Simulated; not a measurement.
`[F][Al]1[CH2][SiH2]1` + H₂ → `[CH2]1[AlH][SiH2]1` + H–F at 600 K and 1 bar (hydrogenolysis of the Al–F bond).

Program: an electronic-structure code. Geometries: PBE0-D4/def2-TZVP. ΔE: electronic, gas phase. CCSD(T)/CBS is the MP2 limit (def2-TZVPP, def2-QZVPP) plus CCSD(T) − MP2 in def2-TZVPP, frozen cores. This one scheme is used for every species.

```
               species  CCSD(T)/CBS energy (Eh)  H − E (kJ/mol)  S (J/(mol·K))
`[F][Al]1[CH2][SiH2]1`               -671.36747           168.6          402.7
                    H₂                 -1.17544            43.9          150.8
  `[CH2]1[AlH][SiH2]1`               -572.08710           174.4          377.1
                   H–F               -100.39570            42.3          194.0
```

H − E and S are ideal-gas, rigid-rotor, harmonic terms from PBE0-D4/def2-TZVP, for one conformer and one mirror image of each species. For small species the MP2-based limit differs from directly extrapolated CCSD(T) by up to some mEh (0.8 for H₂); such offsets cancel only in part. 1 Eh = 2625.50 kJ/mol, R = 8.31446 J/(mol·K).

Problem. By hand: ΔE, ΔH, ΔS and ΔG.

Solution. ΔE = (-572.08710) + (-100.39570) − (-671.36747) − (-1.17544) = 0.06011 Eh = 157.8 kJ/mol. Δ(H − E) = 174.4 + 42.3 − 168.6 − 43.9 = 4.2, so ΔH = 162.0 kJ/mol. ΔS = 377.1 + 194.0 − 402.7 − 150.8 = 17.6 J/(mol·K). ΔG = 162.0 − 600 × (17.6)/1000 = 151.4 kJ/mol.

Problem. By hand: the equilibrium constant, and the temperature at which ΔG would vanish if ΔH and ΔS stayed fixed.

Solution. log₁₀ K = −ΔG/(RT ln 10) = -13.2. ΔG = 0 at ΔH/ΔS = 9205 K, far beyond where these terms or the molecules hold.

ΔH outweighs TΔS. A doubt of 5 kJ/mol in ΔE shifts log₁₀ K by 0.4 here. Other conformers and mirror images would add mixing entropy, several J/(mol·K) or more a flexible species. These are equilibria of isolated gas molecules and say nothing of rates. Largest T1 diagnostic: 0.014 (customary marks: 0.02 for closed shells, 0.045 for open ones).

Wall times of runs on species here (2 to 8 atoms): CCSD(T)/def2-QZVPP single point (2 runs), 0.15 to 0.75 s each; PBE0-D4/def2-TZVPP single point (4 runs), 0.05 to 2.2 s each; CCSD(T)/def2-TZVPP single point (4 runs), 0.1 to 21 s each; PBE0-D4/def2-TZVP relaxation (4 runs), 0.15 to 30 s each; MP2/def2-QZVPP single point (2 runs), 11 to 14 s each; PBE0-D4/def2-TZVP vibrational analysis (4 runs), 0.15 to 74 s each. They ran on 2 threads of Arm Neoverse V1 or Intel Xeon 6975P-C (where recorded). Some hosts were shared, and the program was a development build.
